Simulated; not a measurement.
The numbers below are computed, except where a source is named.
The cadmium ion Cd2+, configuration [Kr] 4d10. Level of theory: Dirac Kohn-Sham, PBE, spin-unpolarised, spherical densities, finite nucleus; Fermi nuclear charge, rms radius 4.6087 fm (a radial shooting solver on a logarithmic mesh with Libxc functionals).

Unscreened Slater integrals over Kohn-Sham orbitals (cm^-1). Large and small components are both included. Empty in this configuration: 5s1/2.

F0(4d5/2,4d5/2): 158430
F2(4d5/2,4d5/2): 78498
F4(4d5/2,4d5/2): 51200
F0(4d5/2,4d3/2): 159480
F2(4d5/2,4d3/2): 79024
G2(4d5/2,4d3/2): 78977
G4(4d5/2,4d3/2): 51528
F0(4d5/2,4p3/2): 177160
F2(4d5/2,4p3/2): 87277
G1(4d5/2,4p3/2): 110090
G3(4d5/2,4p3/2): 67241
F0(4d5/2,4p1/2): 179270
G3(4d5/2,4p1/2): 66664
F0(4d5/2,5s1/2): 97020
G2(4d5/2,5s1/2): 16002
F0(4d3/2,4d3/2): 160540
F2(4d3/2,4d3/2): 79577
F0(4d3/2,4p3/2): 178600
F2(4d3/2,4p3/2): 88319
G1(4d3/2,4p3/2): 111670
G3(4d3/2,4p3/2): 68244
F0(4d3/2,4p1/2): 180770
G1(4d3/2,4p1/2): 111060
F0(4d3/2,5s1/2): 97221
G2(4d3/2,5s1/2): 15479
F0(4p3/2,4p3/2): 203640
F2(4p3/2,4p3/2): 106600
F0(4p3/2,4p1/2): 206870
G2(4p3/2,4p1/2): 107940
F0(4p3/2,5s1/2): 100310
G1(4p3/2,5s1/2): 6616.5
F0(4p1/2,4p1/2): 210290
F0(4p1/2,5s1/2): 100640
G1(4p1/2,5s1/2): 6249.8
F0(5s1/2,5s1/2): 79997

The calculation behind this took 0.16 s (wall time) on one thread of Arm Neoverse N1. The host was shared with other jobs, which can slow a run.
